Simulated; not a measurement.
Reactions of CH₇AlBN, SMILES `CB[NH][AlH2]`.

Computed with an electronic-structure code on PBE0-D4/def2-TZVP structures; ΔE is electronic, products minus reactants. CCSD(T)/CBS adds triple-zeta CCSD(T) − MP2 to the extrapolated MP2 energy (def2 sets, frozen cores). This one scheme is used for every species. Functionals use def2-TZVPP. For Ge outer-core shells are correlated without core-valence functions, which leaves a few kJ/mol of doubt a bond. Scalar relativity is left out up to krypton. Each species was taken in one conformer, which may not be the lowest. Close contacts that the SMILES don't draw, and that count in the energies: H···Al 1.95 Å in `CB[NH][AlH2]`.

```csv
reaction,CCSD(T)/CBS(def2) (kJ/mol)
`CB[NH][AlH2]` + `[SiH3]S` → `[AlH2][S][SiH3]` + `CBN`,-50
`CB[NH][AlH2]` + `CCO` → `CC[O][AlH2]` + `CBN`,-61
`CB[NH][AlH2]` + `[SiH3]S` → `CBS[SiH3]` + `[NH2][AlH2]`,?
`CB[NH][AlH2]` + `C=C[SiH2]S` → `C=C[SiH2][S][AlH2]` + `CBN`,?
`CB[NH][AlH2]` + `NCCN` → `CNCCN` + `B[NH][AlH2]`,65
`CB[NH][AlH2]` + `O[SiH2][CH2][GeH3]` → `OB[NH][AlH2]` + `C[SiH2][CH2][GeH3]`,-30
```

Problem. Fill in the missing values. (An estimate is asked.)

Solution. Computed: `CB[NH][AlH2]` + `[SiH3]S` → `CBS[SiH3]` + `[NH2][AlH2]`: +24.3 kJ/mol; `CB[NH][AlH2]` + `C=C[SiH2]S` → `C=C[SiH2][S][AlH2]` + `CBN`: -50.0 kJ/mol.

Largest T1 diagnostic: 0.013, for `CBS[SiH3]`.

Wall-clock times of runs on species here (6 to 15 atoms): PBE0-D4/def2-TZVPP single point (16 runs), 1.5 to 6.5 s each on 2 to 4 threads, plus one NVIDIA H100 GPU for one of the runs; PBE0-D4/def2-TZVP vibrational analysis (14 runs), 28 s to 4.9 min each on 2 to 4 threads. They ran on various AMD EPYC, Arm Neoverse and Intel Xeon processors (where recorded). Some hosts and some GPUs were shared with other jobs. The program was a development build.
